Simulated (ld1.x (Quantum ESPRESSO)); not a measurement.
# Building the TM potential for Es (LDA (PZ), scalar-relativistic).

```json
{"Element": "einsteinium", "Generator": "ld1.x (Quantum ESPRESSO) 7.5", "Type": "norm-conserving Troullier–Martins (Kleinman–Bylander form)", "Functional": "LDA (PZ)", "Relativity": "scalar-relativistic", "Frozen core": "[Xe] 4f14 5d10 5f10", "Valence charge": "11", "Reference configuration": "6s2 6p6 6d1 7s1.5 7p0 (charge +0.5)", "Partial waves": "6s (bound): rc 2.10 bohr; 6p (bound): rc 2.75 bohr; 6d (bound): rc 3.80 bohr", "Local potential": "the d channel", "Core correction": "a·sin(br)/r model core inside 2.10 bohr"}
```

Occupied shells without a wave of their own: 7s. They enter only through the test configuration that unscreens the potential, and ld1.x also counts them in the model core charge.

Question: Does the generator finish with these settings?

Answer: Yes, a potential is produced.

Question: Estimate the cutoffs (Ry, on a coarse ladder) from which the occupation-weighted sum of valence levels, in a spherical-Bessel basis at the reference potential, stays within 10 and 1 mRy of its value at 400 Ry.

Answer: 25 Ry and 45 Ry.

Question: Does the potential have ghost states?

Answer: No extra level below or beside the all-electron valence levels (s, p, d, f tested).

Question: Which valence shell sets the plane-wave cutoff?

Answer: 6s: its level needs 40 Ry to come within 1 mRy, against 18 Ry for 7s.

Question: Tests: 6s2 6p6 6d1 7s2 7p0; 6s2 6p6 6d1 7s1 7p0; 6s2 6p6 6d1 7s0 7p0; 6s2 6p6 6d2 7s0 7p0; 6s2 6p6 6d1 7s0 7p1; 6s2 6p6 6d0 7s2 7p0; 6s2 6p6 6d2 7s1 7p0. Which has the largest error in its energy relative to the reference configuration, and how large is it?

Answer: 6s2 6p6 6d1 7s0 7p0, with -2961 meV (all-electron minus pseudo) on +18.30 eV.

ld1.x takes every shell without a wave as core, so the model core holds the 7s electrons as well and exchange and correlation see them twice. This cancels in the reference configuration, but the file is broken for other ones, and its errors say nothing about a proper core correction.

Cost: the calculation behind this took 2.5 s (wall time) on one thread (processor not recorded).
